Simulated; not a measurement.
Ideal-gas functions of C₂H₄SeSi, SMILES `C=C1[SiH2][Se]1` at 800 K and 1 bar, from a frequency run at PBE0-D4/def2-TZVP.

Molar mass 135.1 g/mol, point group Cs (symmetry number 1), electronic degeneracy 1, moments of inertia 104.104, 146.292, 244.269 u Å². Harmonic wavenumbers (cm⁻¹, unscaled): 259, 280, 390, 508, 535, 593, 660, 678, 693, 917, 952, 1053, 1430, 1711, 2246, 2263, 3143, 3227.

Use S(trans) = R[1.5 ln M + 2.5 ln T − 1.1517]; rotational temperatures θ = 24.2544 K / I; S(rot) = R[ln(√π/σ · √(T³/θAθBθC)) + 1.5]; for each mode x = 1.438777 ν̃/T, S = R[x/(eˣ − 1) − ln(1 − e⁻ˣ)] and H = RT x/(eˣ − 1); 1 cm⁻¹ = 0.0119627 kJ/mol; R = 8.31446 J/(mol·K).

Q: By hand: the entropy, in J/(mol·K).

A: Translation 190.6. Rotation: θ = 0.233, 0.1658, 0.0993 K, giving 123.7. Vibration, mode by mode: 14.74, 14.11, 11.43, 9.35, 8.95, 8.16, 7.36, 7.16, 7.00, 5.04, 4.79, 4.15, 2.43, 1.63, 0.75, 0.73, 0.19, 0.17, in all 108.1. Electronic 0.0. Sum 422.4 J/(mol·K).

Q: By hand: H − E and G − E in kJ/mol, counted from the electronic energy.

A: Zero-point energy ½ × 21538 × 0.0119627 = 128.8; thermal vibration 47.8; translation, rotation and pV give 4 RT = 26.6. H − E = 203.2 kJ/mol, and G − E = 203.2 − 800 × 422.4/1000 = -134.7 kJ/mol.

Vibration gives 26 % of the entropy.

Wall times of runs on this molecule (8 atoms): PBE0-D4/def2-TZVP relaxation, 46 s; PBE0-D4/def2-TZVP vibrational analysis, 3.5 min. They ran on 2 threads of Arm Neoverse V1. The hosts were shared, and the program was a development build.
